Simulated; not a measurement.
A set of 12 reactions (redistribution), with CCSD(T)/CBS values in kJ/mol:

```json
{"reaction": "`[CH3][Al]1[BH][NH]1` + `[NH]=[V]([F])([Cl])[Cl]` → `[Cl][Al]1[BH][NH]1` + `[CH3][V](=[NH])([F])[Cl]`", "ΔE": "-28.7"}
{"reaction": "`C[S][InH2]` + `B[SiH2][SiH2][SiH3]` → `B[SiH2][InH2]` + `CS[SiH2][SiH3]`", "ΔE": "-2.0"}
{"reaction": "`[SiH3][SiH2][SnH3]` + `C=CO[Si](F)(F)F` → `C=CO[SiH2][SiH3]` + `F[Si](F)(F)[SnH3]`", "ΔE": "55.6"}
{"reaction": "`[NH2][Ta](=[S])([Cl])[Cl]` + `O[CH2][GeH3]` → `[OH][Ta](=[S])([Cl])[Cl]` + `N[CH2][GeH3]`", "ΔE": "-56.5"}
{"reaction": "`B[SiH](F)BCl` + `BCO` → `OCBCl` + `B[SiH](B)F`", "ΔE": "-5.3"}
{"reaction": "`O[SiH2]B(O)F` + `OC([SiH3])Cl` → `OB(O)F` + `O[SiH2]C([SiH3])Cl`", "ΔE": "-247.3"}
{"reaction": "`C[SiH](C)CCl` + `CO[SiH2][SiH3]` → `CO[SiH](C)C` + `[SiH3][SiH2]CCl`", "ΔE": "-8.9"}
{"reaction": "`C[NH][InH][CH3]` + `[SiH3]P` → `[CH3][InH][PH2]` + `CN[SiH3]`", "ΔE": "-57.1"}
{"reaction": "`[CH3][Al]([OH])[O][SiH3]` + `F[SiH](Cl)[GeH3]` → `[OH][Al]([Cl])[O][SiH3]` + `C[SiH](F)[GeH3]`", "ΔE": "-56.3"}
{"reaction": "`N#[C][In]([F])[Cl]` + `C[Si](C)(Cl)C#N` → `[CH3][In]([F])[C]#N` + `C[Si](Cl)(Cl)C#N`", "ΔE": "16.1"}
{"reaction": "`O=C(S)[SeH]` + `O[SiH3]` → H₂Se + `O=C(S)O[SiH3]`", "ΔE": "-25.8"}
{"reaction": "`CO[Si]F` + `F[SiH](S)S` → `F[Si]S` + `CO[SiH](F)S`", "ΔE": "12.0"}
```

Calculated with an electronic-structure code (gas phase, PBE0-D4/def2-TZVP geometries, no zero-point term in ΔE). CCSD(T)/CBS adds triple-zeta CCSD(T) − MP2 to the extrapolated MP2 energy (def2 sets, frozen cores). This one scheme is used for every species. Functionals use def2-TZVPP. B3LYP here is the variant with VWN-RPA as its local correlation; programs differ in this. Elements past krypton have def2 core potentials. For Ge, In, Se, Sn, Ta, V outer-core shells are correlated without core-valence functions, which leaves a few kJ/mol of doubt a bond. Scalar relativity is left out up to krypton. Each species was taken in one conformer, which may not be the lowest. Close contacts that the SMILES don't draw, and that count in the energies: O···B 1.68 Å in `BCO`.

(1) Give the mean, mean absolute and largest difference (level minus CCSD(T)/CBS, kJ/mol) for: PBE-D4, r2SCAN-D4, PBE0-D4, B3LYP-D4, ωB97X-V, PBE, PBE0, B3LYP, SCS-MP2/def2-TZVPP, CCSD/def2-TZVPP, CCSD(T)/def2-TZVPP, MP2/def2-QZVPP, HF/CBS(def2), CCSD/CBS(def2). (Estimate.)

The largest T1 diagnostic in the set is 0.031, for `[NH]=[V]([F])([Cl])[Cl]` (customary mark 0.02).

CCSD(T)/CBS is a level of theory with its own doubt, and the functionals carry their triple-zeta basis error, so these figures describe this set and don't rank the functionals.

Results:

(1) The program gave:
| level | mean | mean absolute | largest |
| --- | --- | --- | --- |
| PBE-D4 | 4.1 | 8.4 | 26.1 |
| r2SCAN-D4 | 1.1 | 3.6 | 16.8 |
| PBE0-D4 | 1.0 | 3.8 | 11.6 |
| B3LYP-D4 | 1.0 | 4.7 | 11.9 |
| ωB97X-V | 0.4 | 5.4 | -13.8 |
| PBE | 4.1 | 9.0 | 30.7 |
| PBE0 | 1.0 | 4.4 | 15.5 |
| B3LYP | 1.1 | 6.0 | 18.8 |
| SCS-MP2/def2-TZVPP | 1.2 | 3.8 | 23.8 |
| CCSD/def2-TZVPP | -1.5 | 3.5 | -8.8 |
| CCSD(T)/def2-TZVPP | 0.1 | 1.6 | -4.7 |
| MP2/def2-QZVPP | 1.4 | 7.0 | 35.2 |
| HF/CBS(def2) | -4.4 | 15.8 | 46.8 |
| CCSD/CBS(def2) | -1.6 | 3.1 | -10.9 |

Wall-clock times of runs on species here (3 to 15 atoms): PBE-D4/def2-TZVPP single point (48 runs), 0.8 to 15 s each on 2 to 4 threads; r2SCAN-D4/def2-TZVPP single point (48 runs), 1.3 to 28 s each on 2 to 4 threads; wB97X-V/def2-TZVPP single point (48 runs), 1.3 to 43 s each on 2 to 4 threads; CCSD(T)/def2-QZVPP single point (4 runs), 2.4 to 29 s each on 2 threads, plus one NVIDIA H100 GPU for 3 of the runs; PBE0-D4/def2-TZVP relaxation (48 runs), 3.7 s to 2.3 min each on 2 to 4 threads, plus one NVIDIA H100 GPU for 2 of the runs; PBE0-D4/def2-TZVP vibrational analysis (43 runs), 4.5 s to 7 min each on 2 to 4 threads, plus one NVIDIA H100 GPU for one of the runs. They ran on various AMD EPYC, Arm Neoverse and Intel Xeon processors (where recorded). Some hosts and some GPUs were shared with other jobs. The program was a development build.
